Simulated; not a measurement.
Reactions of CH₆ClFO₂Si₂ (`CO[SiH](F)O[SiH2]Cl`).

Program: an electronic-structure code. Geometries: PBE0-D4/def2-TZVP. ΔE: electronic, gas phase. CCSD(T)/CBS is the MP2 limit (def2-TZVPP, def2-QZVPP) plus CCSD(T) − MP2 in def2-TZVPP, frozen cores. This one scheme is used for every species. For Ga outer-core shells are correlated without core-valence functions, which leaves a few kJ/mol of doubt a bond. Scalar relativity is left out up to krypton. One conformer a species, not always the lowest.

(1) Order these by ΔE at CCSD(T)/CBS, lowest first. (An estimate is asked.)
A. `CO[SiH](F)O[SiH2]Cl` + `FC[SiH3]` → `FC([SiH3])[SiH2]Cl` + `CO[SiH](O)F`
B. `CO[SiH](F)O[SiH2]Cl` + `BNCC` → `BN(CC)[SiH2]Cl` + `CO[SiH](O)F`
C. `CO[SiH](F)O[SiH2]Cl` + H₂O → `O[SiH](F)O[SiH2]Cl` + CH₃OH
D. `CO[SiH](F)O[SiH2]Cl` + `C[NH][GaH2]` → `C[N](C)[GaH2]` + `O[SiH](F)O[SiH2]Cl`
E. `CO[SiH](F)O[SiH2]Cl` + H₂ → `F[SiH2]O[SiH2]Cl` + CH₃OH
F. `CO[SiH](F)O[SiH2]Cl` → `O[Si](O)(F)C[SiH2]Cl`
G. `CO[SiH](F)O[SiH2]Cl` + `C[SiH](S)Cl` → `C[SiH](Cl)S[SiH2]Cl` + `CO[SiH](O)F`
H. `CO[SiH](F)O[SiH2]Cl` + `BC=O` → `CBC=O` + `O[SiH](F)O[SiH2]Cl`

Largest T1 diagnostic: 0.021, for `BC=O`.

Answers

(1) H (-114.5 kJ/mol), D (-34.9 kJ/mol), F (-8.8 kJ/mol), C (+0.1 kJ/mol), G (+48.9 kJ/mol), B (+69.1 kJ/mol), E (+104.2 kJ/mol), A (+128.6 kJ/mol).

Wall times of runs on species here (2 to 12 atoms): CCSD(T)/def2-QZVPP single point (3 runs), 0.15 to 87 s each on 2 threads; PBE0-D4/def2-TZVP vibrational analysis (13 runs), 0.15 s to 5.1 min each on 2 to 4 threads. They ran on various AMD EPYC and Arm Neoverse processors (where recorded). Some hosts were shared, so the times are rough. The program was a development build.
